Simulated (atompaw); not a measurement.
Building the PAW (atompaw) potential for S (LDA (PW92), scalar-relativistic).

The input file (atompaw 4.2.0.5):

```
S 16
LDA-PW scalarrelativistic loggrid 1500 logderivrange -18 5 576
3 3 0 0 0 0
3 1 3.5
0 0 0
c
v
v
v
v
2
1.00 0.80 0.70 0.90
n
n
y
-0.15
y
0.9
n
custom polynom vanderbiltortho besselshape
bessel
0.75
0.75
0.50
1.00
0.85
1.00
PWSCFOUT
UPFDX 0.0125d0 UPFXMIN -7.d0 UPFZMESH 16.d0
END
```

Command:

```bash
atompaw < S.input > S.log
```

Output (summary file):

```
Completed calculations for S (AE)

 Exchange-correlation type: LDA, Perdew-Wang correlation

 Radial integration grid is logarithmic
 r0 =   4.9965115E-04 h =   7.9944185E-03   n =      1500 rmax =   8.0000000E+01

 Scalar relativistic calculation

 AEatom converged in  22 iterations
   nz     =  16.00
   delta  =       6.565951208650E-17

 All Electron Orbital energies:
  n  l      occupancy      energy
  1  0      2.0000000E+00 -1.7660566E+02
  2  0      2.0000000E+00 -1.5900971E+01
  3  0      2.0000000E+00 -1.6355112E+00
  2  1      6.0000000E+00 -1.1912313E+01
  3  1      3.5000000E+00 -8.6669428E-01

 Total energy
   Total                    :     -795.31818198987287

 ---
 Completed calculations for S (SC)

 Exchange-correlation type: LDA, Perdew-Wang correlation

 Radial integration grid is logarithmic
 r0 =   4.9965115E-04 h =   7.9944185E-03   n =      1500 rmax =   8.0000000E+01

 Scalar relativistic calculation

 SCatom converged in   2 iterations
   nz     =  16.00
   delta  =       4.034005012916E-17

 Valence Electron Orbital energies:
  n  l      occupancy      energy
   2  0      2.0000000E+00 -1.5900971E+01
   3  0      2.0000000E+00 -1.6355112E+00
   2  1      6.0000000E+00 -1.1912313E+01
   3  1      3.5000000E+00 -8.6669428E-01

 Total energy
   Total                    :     -795.31818199227507
   Valence                  :     -320.90736349156708

 PAW parameters:
       lmax =            2
         rc =    1.0005925075815980
        irc =          952
   rc_shape =   0.79981352783011384
    rc_vloc =   0.70372149112685012
    rc_core =   0.90177539403766782
   Vloc: truncated form - Vps(r)=A.sin(qr)/r for r<rc
   Projector type: polynomial pseudization + Vanderbilt ortho.
   Bessel compensation charge shape zeroed at   7.9981E-01

 Number of basis functions     6
 No.   n  nodes  l      Energy         Cp coeff         Occ
  1    2    1    0   -0.1590097E+02  0.3035934E+01  0.2000000E+01
  2    3    2    0   -0.1635511E+01  0.6157676E+02  0.2000000E+01
  3    2    0    1   -0.1191231E+02 -0.4817333E-01  0.6000000E+01
  4    3    1    1   -0.8666943E+00  0.5274701E+01  0.3500000E+01
  5  999    0    2   -0.1500000E+00 -0.2542748E+03  0.0000000E+00
  6  999    1    2    0.9000000E+00 -0.2235405E+03  0.0000000E+00

 Eigenvalues of overlap operator (in the basis of projectors):
    1        6.73798263E-01
    2        9.64807717E-01
    3        1.03854520E+00
    4        1.50943617E+02
    5        3.07476694E+03
    6        2.65476982E+05

 Orbital leakage outside PAW augmentation regions
   orb  is_core?  %out_of_sphere
   1 0    T           0.00
   2 0    F           2.03
   3 0    F          88.35
   2 1    F           2.24
   3 1    F          92.00

 Summary of PAW energies
   Total valence energy     :   -320.90713558811819
   Smooth energy            :    275.92530619876095
   One center               :   -596.83244178687914
   Smooth kinetic           :    167.82538413890796
   Vloc energy              :     45.23788145631153
   Smooth exch-corr         :    -24.19605491159189
   One-center xc            :    -23.92135826191632
```

The run took about 0.82 s on one core of a shared server CPU.
